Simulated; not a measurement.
Reaction (formal exchange of groups at the Si–C bond): `CC(F)(F)[SiH3]` + `ClC1B[SiH2][SiH2]1` → `[SiH3]C1B[SiH2][SiH2]1` + `CC(F)(F)Cl`

Gas-phase electronic energies from the program, PBE0-D4/def2-TZVP geometries. CCSD(T)/CBS is the MP2 limit (def2-TZVPP, def2-QZVPP) plus CCSD(T) − MP2 in def2-TZVPP, frozen cores. Functionals use def2-TZVPP. B3LYP here is the variant with VWN-RPA as its local correlation; programs differ in this.

```
             level  ΔE (kJ/mol)  difference from CCSD(T)/CBS
            PBE-D4        -65.5                          3.7
         r2SCAN-D4        -72.3                         -3.1
           PBE0-D4        -71.6                         -2.4
          B3LYP-D4        -61.1                          8.1
           ωB97X-V        -67.2                          2.0
           ωB97M-V        -70.4                         -1.2
            B2PLYP        -63.3                          5.9
               PBE        -61.7                          7.5
            r2SCAN        -71.4                         -2.2
              PBE0        -68.3                          0.9
             B3LYP        -54.9                         14.3
     HF/def2-TZVPP        -61.8                          7.4
    MP2/def2-TZVPP        -78.8                         -9.6
SCS-MP2/def2-TZVPP        -71.8                         -2.6
   CCSD/def2-TZVPP        -69.7                         -0.5
CCSD(T)/def2-TZVPP        -71.9                         -2.7
     HF/def2-QZVPP        -61.7                          7.5
    MP2/def2-QZVPP        -77.2                         -8.0
SCS-MP2/def2-QZVPP        -70.2                         -1.0
      HF/CBS(def2)        -61.7                          7.5
     MP2/CBS(def2)        -76.0                         -6.8
    CCSD/CBS(def2)        -67.0                          2.2
       CCSD(T)/CBS        -69.2                            0
```

Largest T1 diagnostic among the species: 0.015.

From PBE to PBE0 (25 % exact exchange), in def2-TZVPP and without D4, ΔE moves by −6.6 kJ/mol. The D4 term adds −6.3 kJ/mol with B3LYP and −3.3 kJ/mol with PBE0; it sums over pairs of atoms, weighted by their polarisabilities, and B3LYP, whose exchange is more repulsive, gets the larger term. In def2-TZVPP, CCSD(T) changes the Hartree–Fock value by −10.1 kJ/mol (the triples alone add −2.2 kJ/mol) and MP2 changes it by −17.0 kJ/mol.

CCSD(T)/CBS has its own doubt, a few kJ/mol and more with outer-core shells, so smaller differences from it don't rank the levels.

Wall times of runs on species here (8 to 14 atoms): PBE-D4/def2-TZVPP single point (4 runs), 1.8 to 4.5 s each; r2SCAN-D4/def2-TZVPP single point (4 runs), 3 to 8.5 s each; B97M-V/def2-TZVPP single point (3 runs), 5.5 to 15 s each; wB97M-V/def2-TZVPP single point (4 runs), 6.5 to 22 s each; PBE0-D4/def2-TZVP relaxation (4 runs), 14 to 69 s each; CCSD(T)/def2-TZVPP single point (4 runs), 50 s to 18 min each. They ran on 4 threads of Arm Neoverse V1 or Intel Xeon Platinum 8175M (where recorded). Some hosts were shared, and the program was a development build.
